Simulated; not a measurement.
Gd, configuration [Xe] 4f7 6s2 6d1 (not the ground configuration). All-electron calculation, Dirac Kohn-Sham, BP86, spin-unpolarised, spherical densities, point nucleus; open shells fill j = l - 1/2 first. Program: a radial shooting solver on a logarithmic mesh with Libxc functionals.

X-ray form factor f0, the Fourier transform of the density (f0(0) = 64):

sin(theta)/lambda (1/angstrom),f0 (electrons)
0.05,61.938
0.1,59.130
0.15,55.858
0.2,52.493
0.25,49.176
0.3,45.975
0.4,40.208
0.5,35.443
0.6,31.508
0.8,25.353
1,21.009
1.25,17.528
1.5,15.242
2,11.625

The calculation behind this took 0.25 s of wall time on one thread (processor not recorded).
